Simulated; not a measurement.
## Molecular dynamics of F4H2Si

input.yaml

```yaml
crystal:
  periodic: [false, false, false]
  atoms:
    - { symbol: Si, position_ang: [-0.4414, -0.1603, -0.1997] }
    - { symbol: H, position_ang: [1.4124, -0.4076, -0.131] }
    - { symbol: F, position_ang: [-0.7195, -1.3319, -1.2315] }
    - { symbol: F, position_ang: [-1.1899, -0.6595, 1.0847] }
    - { symbol: F, position_ang: [-0.9997, 1.0856, -0.9715] }
    - { symbol: H, position_ang: [1.3741, 0.3587, 0.4842] }
    - { symbol: F, position_ang: [0.5639, 1.115, 0.9649] }
magnetization:
  spin_polarized: true
basis:
  gaussian: { orbitals: STO-3G }
hamiltonian:
  xc: b3lyp
  dispersion: d4
md:
  timestep: 0.5
  n_steps: 150
  ensemble: nve
  temperature: 300.0
  initial_velocities: maxwell_boltzmann
  seed: 331661
```

Command:

```bash
$ dft run input.yaml --threads 1 --pin off --max-ram 2048MiB --backend cpu --events-out ev --progress --plain --runs-dir out
```

It starts from a rough guess of a transition structure, not a stationary point.

Output, in part (step lines, the closing report, with atoms numbered from 0):

```
md step     0: t =     0.00 fs  T =   300.0 K  F+E_penalty+E_count = -18526.00329056 eV  E_kin = 0.193890 eV  conserved = -18525.80940056 eV  (24 SCF iters)
md step     1: t =     0.50 fs  T =   324.4 K  F+E_penalty+E_count = -18526.01895416 eV  E_kin = 0.209662 eV  conserved = -18525.80929243 eV  (22 SCF iters)
[... lines left out ...]
Total energy: -18527.02744621 eV, -680.8557005779 hartree
Atom 0 at    -0.352554    -0.506422    -0.552778 Å, force    -1.167668    -1.801548    -1.966379 eV/Å
Atom 1 at     0.937725    -1.010921    -1.024851 Å, force     0.321769     0.544790     0.672383 eV/Å
Atom 2 at    -1.331376    -1.596585    -1.423558 Å, force     0.586909     1.661337     1.076165 eV/Å
Atom 3 at    -0.806821    -0.613290     0.995992 Å, force     0.280223    -0.425767     0.800175 eV/Å
Atom 4 at    -0.606941     1.080741    -0.807576 Å, force     0.025380     0.103470    -0.594751 eV/Å
Atom 5 at     0.793359     1.040299     1.798232 Å, force     1.053032    -2.000855     0.603766 eV/Å
Atom 6 at     0.324596     1.845847     1.581396 Å, force    -1.099646     1.918572    -0.591358 eV/Å
Dipole moment:     0.294928    -0.174780     0.043119 e Å
```

The steps, from the saved trajectory:

| time (fs) | T (K) | potential energy less start (eV) | conserved less start (meV/atom) |
| --- | --- | --- | --- |
| 0 | 300 | 0.000 | 0.00 |
| 2.5 | 648 | -0.225 | -0.02 |
| 5 | 1242 | -0.612 | -0.55 |
| 7.5 | 1447 | -0.745 | -0.53 |
| 10 | 1065 | -0.494 | 0.07 |
| 12.5 | 1427 | -0.732 | -0.45 |
| 15 | 1410 | -0.718 | -0.14 |
| 17.5 | 1284 | -0.640 | -0.57 |
| 20 | 1186 | -0.573 | 0.04 |
| 22.5 | 1538 | -0.808 | -1.04 |
| 25 | 1109 | -0.523 | 0.07 |
| 27.5 | 1646 | -0.873 | -0.38 |
| 30 | 1712 | -0.914 | -0.21 |
| 32.5 | 1828 | -0.986 | 0.27 |
| 35 | 2584 | -1.483 | -0.98 |
| 37.5 | 1989 | -1.090 | 0.22 |
| 40 | 2343 | -1.327 | -0.99 |
| 42.5 | 2039 | -1.127 | -0.49 |
| 45 | 1617 | -0.850 | 0.15 |
| 47.5 | 2142 | -1.194 | -0.55 |
| 50 | 1934 | -1.055 | 0.18 |
| 52.5 | 2083 | -1.156 | -0.59 |
| 55 | 1842 | -0.997 | -0.12 |
| 57.5 | 1585 | -0.834 | -0.53 |
| 60 | 1583 | -0.833 | -0.54 |
| 62.5 | 1551 | -0.810 | -0.20 |
| 65 | 1583 | -0.831 | -0.28 |
| 67.5 | 1626 | -0.856 | 0.08 |
| 70 | 1587 | -0.835 | -0.43 |
| 72.5 | 1366 | -0.688 | 0.12 |
| 75 | 1875 | -1.024 | -0.88 |

The run went to its last step. The conserved energy stayed within 1.1 meV per atom of its start (net change -0.88 meV per atom), so the integration is sound. The kinetic energy rose, since the run started high on the potential surface and went downhill. It ends in pieces (F3HSi + FH), so much of that is their flight and rotation, not heat. A run of 0.075 ps of so small a system gives no equilibrium averages. The orbitals were unrestricted but ended closed-shell. Limits of this set-up: minimal basis.

The planned step would form Si1–F7, H2–H6 and break Si1–H2, H6–F7. These pairs go: Si1–F7 2.00 → 3.25 Å, H2–H6 0.98 → 3.49 Å, Si1–H2 1.87 → 1.46 Å, H6–F7 1.21 → 0.96 Å. In the last frame they stand as before the step (other bonds may differ from the relaxed reactants and products). It ends as F3HSi + FH. Pairs count as bonded within 1.25 times the sum of covalent radii (0.12 Å more for H–H).

Last frame:

```xyz
7
Properties=species:S:1:pos:R:3
Si -0.353 -0.506 -0.553
H 0.938 -1.011 -1.025
F -1.331 -1.597 -1.424
F -0.807 -0.613 0.996
F -0.607 1.081 -0.808
H 0.793 1.040 1.798
F 0.325 1.846 1.581
```

Run time: 4.2 min on 1 thread of AMD EPYC 7B13 (Zen 3), with other jobs on the host, peak memory 0.14 GiB.
